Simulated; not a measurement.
The actinium ion Ac+, 88 electrons, occupied as [Rn] 7s2 (the NIST ground configuration). Calculated with a radial shooting solver on a logarithmic mesh with Libxc functionals: scalar-relativistic Kohn-Sham, SOGGA, spin-polarised, spherical densities, finite nucleus; Fermi nuclear charge, rms radius 5.6697 fm. Some entries of the table are withheld. Estimate them.

orbital,occ.,eigenvalue (eV),<r^2> (bohr^2)
1s,2,-106961.4,0.0002874
2s,2,-19754.56,0.004313
2p,6,-16603.16,0.003792
3s,2,-4931.602,(1)
3p,6,-4048.532,0.02927
3d,10,-3240.026,(2)
4s,2,-1230.274,0.1288
4p,6,-941.2520,0.1493
4d,10,-636.1916,0.1640
4f,14,-307.9058,(3)
5s,2,-269.4998,0.5702
5p,6,-182.1764,0.7267
5d,10,-87.2060,1.050
6s,2,-47.5966,2.841
6p,6,-26.9963,4.297
7s,2,-9.2109,17.18

Answer. 
(1) 3s <r^2> (bohr^2): 0.02763
(2) 3d <r^2> (bohr^2): 0.02432
(3) 4f <r^2> (bohr^2): 0.1688

Cost: the calculation behind this needed 0.3 s on one thread (processor not recorded).
